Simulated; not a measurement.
Basis sets compared for AlCl2(OMe) (CH3AlCl2O). Charge 0, multiplicity 1. Geometry r2SCAN-D4/def2-SVP. The program on 4 threads of Arm Neoverse V2 on a shared host; times are rough, and most runs start from earlier orbitals.

```
atom   x (Å)   y (Å)   z (Å)
 Al1   0.972  -0.481  -1.090
 Cl2  -0.220  -0.261  -2.794
 Cl3   2.921  -1.194  -1.259
  O4   0.388  -0.089   0.433
  C5  -0.774   0.403   1.041
  H6  -0.549   1.333   1.591
  H7  -1.163  -0.331   1.768
  H8  -1.575   0.621   0.310
```

Binding counts from free atoms (Al doublet, Cl doublet, O triplet, C triplet, H doublet) in the same basis, without a counterpoise term.

```tsv
level	functions	energy (Eh)	HOMO (eV)	LUMO (eV)	binding per atom (eV)	wall time
PBE-D4/def2-SVP	97	-1277.0478	-6.92	-1.57	3.91	0.75 s
PBE-D4/def2-TZVP	191	-1277.5927	-7.10	-1.80	3.89	1.4 s
r2SCAN-D4/def2-TZVP (with forces)	191	-1278.0934	-7.43	-1.36	3.87	3.3 s
PBE0-D4/def2-SVP	97	-1277.1579	-8.52	-0.72	3.84	1 s
PBE0-D4/def2-TZVP	191	-1277.6961	-8.63	-0.93	3.83	2.2 s
```

Task: Estimate the rows for PBE-D4/def2-TZVPD, r2SCAN-D4/def2-TZVPD, PBE0-D4/def2-TZVPD.

Result: 
```
               level  functions  energy (Eh)  HOMO (eV)  LUMO (eV)  binding per atom (eV)  wall time
   PBE-D4/def2-TZVPD        239   -1277.5950      -7.16      -2.00                   3.89      2.3 s
r2SCAN-D4/def2-TZVPD        239   -1278.0949      -7.46      -1.51                   3.87      4.4 s
  PBE0-D4/def2-TZVPD        239   -1277.6979      -8.67      -1.19                   3.83      3.1 s
```
